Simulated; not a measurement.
`N=C1OB1Br` + NH₃ → `N=C1OB1N` + HBr at 500 K and 1 bar (ligand exchange at a B–Br bond).

Isolated molecules relaxed with PBE0-D4/def2-TZVP; ΔE leaves out vibrations. CBS: MP2 limit from def2 TZ/QZ plus the TZ coupled-cluster correction, frozen cores. This one scheme is used for every species. For Br outer-core shells are correlated without core-valence functions, which leaves a few kJ/mol of doubt a bond. Scalar relativity is left out up to krypton. Each species was taken in one conformer, which may not be the lowest.

```json
{"species": "`N=C1OB1Br`", "CCSD(T)/CBS energy (Eh)": "-2766.64490", "H − E (kJ/mol)": "106.8", "S (J/(mol·K))": "354.3"}
{"species": "NH₃", "CCSD(T)/CBS energy (Eh)": "-56.50880", "H − E (kJ/mol)": "108.2", "S (J/(mol·K))": "211.8"}
{"species": "`N=C1OB1N`", "CCSD(T)/CBS energy (Eh)": "-249.24852", "H − E (kJ/mol)": "179.9", "S (J/(mol·K))": "343.7"}
{"species": "HBr", "CCSD(T)/CBS energy (Eh)": "-2573.91920", "H − E (kJ/mol)": "30.5", "S (J/(mol·K))": "213.7"}
```

H − E and S are ideal-gas, rigid-rotor, harmonic terms from PBE0-D4/def2-TZVP, for one conformer and one mirror image of each species. 1 Eh = 2625.50 kJ/mol, R = 8.31446 J/(mol·K).

By hand: ΔE, ΔH, ΔS and ΔG.

ΔE = (-249.24852) + (-2573.91920) − (-2766.64490) − (-56.50880) = -0.01402 Eh = -36.8 kJ/mol. Δ(H − E) = 179.9 + 30.5 − 106.8 − 108.2 = -4.6, so ΔH = -41.4 kJ/mol. ΔS = 343.7 + 213.7 − 354.3 − 211.8 = -8.7 J/(mol·K). ΔG = -41.4 − 500 × (-8.7)/1000 = -37.0 kJ/mol.

By hand: the equilibrium constant, and the temperature at which ΔG would vanish if ΔH and ΔS stayed fixed.

log₁₀ K = −ΔG/(RT ln 10) = 3.9. ΔG = 0 at ΔH/ΔS = 4759 K, far beyond where these terms or the molecules hold.

The number of gas molecules stays the same, so ΔS is small and ΔH decides. A doubt of 5 kJ/mol in ΔE shifts log₁₀ K by 0.5 here. Other conformers and mirror images would add mixing entropy, several J/(mol·K) or more a flexible species. These are equilibria of isolated gas molecules and say nothing of rates. Largest T1 diagnostic: 0.015 (customary marks: 0.02 for closed shells, 0.045 for open ones).

Wall-clock times of runs on species here (2 to 8 atoms): PBE0-D4/def2-TZVP relaxation (4 runs), 2.4 to 50 s each; PBE0-D4/def2-TZVP vibrational analysis (4 runs), 3.5 s to 2.1 min each. They ran on 2 threads of AMD EPYC 7R13 or Arm Neoverse V1. The hosts were shared, and the program was a development build.
